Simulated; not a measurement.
Question: The hassium ion Hs3+, 105 electrons, occupied as [Rn] 5f14 6d3.75 7s1 6f0.25 (fractional occupations, a model configuration). Method: scalar-relativistic Kohn-Sham, PBE, spin-polarised, spherical densities, finite nucleus; open shells are filled with parallel spins first (spin-orbit coupling, left out, can overturn this in heavy ions); Fermi nuclear charge, rms radius 5.97 fm (estimated from 0.836 A^(1/3) + 0.57 fm); computed with a radial shooting solver on a logarithmic mesh with Libxc functionals. Some entries of the table are withheld. Estimate them.

orbital  occ.  eigenvalue (hartree)  <r^2> (bohr^2)
1s up       1             -6400.198       0.0001598
1s down     1             -6400.198       0.0001598
2s up       1             -1280.732        0.002334
2s down     1             -1280.727        0.002334
2p up       3             -987.1439        0.002340
2p down     3             -987.1395        0.002340
3s up       1             -340.4149         0.01511
3s down     1             -340.4130         0.01511
3p up       3             -261.6203         0.01764
3p down     3             -261.6184         0.01764
3d up       5             -209.9325         0.01498
3d down     5             -209.9291         0.01498
4s up       1             -95.87100         0.06771
4s down     1             -95.86687         0.06771
4p up       3             -70.32932         0.08396
4p down     3             -70.32552         0.08395
4d up       5             -50.63861         0.09054
4d down     5             -50.63409         0.09054
4f up       7             -31.79597         0.08286
4f down     7             -31.79168         0.08286
5s up       1             -24.67049          0.2657
5s down     1             -24.66078          0.2657
5p up       3             -16.27531          0.3520
5p down     3             -16.26677          0.3520
5d up       5              -9.24878          0.4597
5d down     5              -9.24001          0.4591
6s up       1              -5.08140           1.171
6s down     1              -5.03809           1.156
6p up       3              -2.96619           1.839
6p down     3              -2.88182           1.800
5f up       7              -2.80908             (1)
5f down     7              -2.78815             (2)
6d up    3.75              -1.33791             (3)
7s up       1              -1.30114           6.068
6d down     0              -1.21374             (4)
7s down     0              -1.17698           6.170
7p up       0              -0.85635           10.25
7d up       0              -0.49730           21.75
6f up    0.25              -0.43969           16.61

Answer: 
(1) 5f up <r^2> (bohr^2): 0.7542
(2) 5f down <r^2> (bohr^2): 0.7411
(3) 6d up <r^2> (bohr^2): 3.628
(4) 6d down <r^2> (bohr^2): 3.607

Run time: the run behind this took 0.42 s (wall time) on one thread (processor not recorded).
